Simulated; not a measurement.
Results of a calculation; reference values are marked as such.
Ionisation of the actinium ion Ac+, [Rn] 7s2, to Ac2+, [Rn] 7s1, under several functionals. Scalar-relativistic Kohn-Sham, spin-polarised, spherical densities, finite nucleus; open shells are filled with parallel spins first (spin-orbit coupling, left out, can overturn this in heavy ions); a radial shooting solver on a logarithmic mesh with Libxc functionals.

functional                               E(Ac+) (hartree)  Exc (hartree)  IE (eV)  -e(HOMO) (eV)  <r> HOMO (bohr)  IE error (eV)
BLYP                                          -25692.4910      -445.5945   11.756          9.143            3.938         +0.006
SOGGA                                         -25684.1685      -437.3330   11.620          9.211            3.926         -0.130
B86b exchange with PBE correlation            -25692.9275      -446.0521   11.762          9.290            3.931         +0.012
RPBE                                          -25691.9540      -445.0936   11.669          9.177            3.953         -0.081
r2SCAN                                        -25694.3526      -444.9700   11.323          9.273            3.984         -0.427
LDA (Slater exchange, VWN5 correlation)       -25678.3015      -431.5248   12.004          9.466            3.906         +0.254

NIST Atomic Spectra Database: 11.75 eV (semi-empirical). Closest: BLYP. The Delta-SCF values span 0.68 eV, the total energies 16.05 hartree. The highest occupied level is 7s.

Run times: 12 timed runs behind this took 0.47 to 0.6 s of wall time each (median 0.55 s), on one thread (processor not recorded).
